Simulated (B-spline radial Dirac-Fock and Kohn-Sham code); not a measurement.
# Widths and yields of inner-shell holes in Hs⁶⁺

System: hassium as Hs⁶⁺ in the configuration [Rn] 5f14 6d2 (predicted ground configuration).

The computed values come from an atomic code on a B-spline grid: a relativistic independent-particle model: LDA orbitals of the hole state, radiative multipoles to third order, Auger rates from the Coulomb interaction with a continuum orbital, Dirac-Fock energies.

Partial widths are in eV. Coster-Kronig decay leaves a hole in the same principal shell; its rates are the weakest part of the model, often 1.5 to 2.5 times too large and more for N holes. Holes without an open Auger channel, or with an unreliable SCF state, are not listed.

```
hole  radiative  Auger  Coster-Kronig  total  fluorescence yield  lifetime (fs)
   K        171   2.99              0    174               0.983        0.00379
  L1       5.84   2.50           12.4   20.7               0.282         0.0318
  L2       9.42   3.19           2.44   15.1               0.626         0.0437
  L3       7.54   5.59              0   13.1               0.574         0.0502
  M1      0.339   2.06           18.8   21.2              0.0160         0.0311
  M2      0.327   2.13           15.0   17.5              0.0187         0.0377
  M3      0.367   3.51           10.5   14.3              0.0256         0.0459
  M4      0.526   4.86          0.640   6.02              0.0873          0.109
  M5      0.473   5.28              0   5.75              0.0823          0.114
  N1     0.0281  0.804           13.9   14.8             0.00190         0.0446
  N2     0.0313  0.858           10.4   11.3             0.00276         0.0581
  N3     0.0191   1.05           8.67   9.73             0.00197         0.0676
  N4     0.0145   1.22           4.94   6.18             0.00235          0.107
  N5     0.0116   1.39           4.63   6.03             0.00192          0.109
  N6   0.000517   1.25              0   1.25            0.000413          0.525
  N7   0.000445   1.37              0   1.37                   ?              ?
```

Question: What are the fluorescence yield and the lifetime of the N7 hole?

Answer: The yield is the radiative width over the total, 0.000324, and the lifetime is ħ/Γ = 0.479 fs.
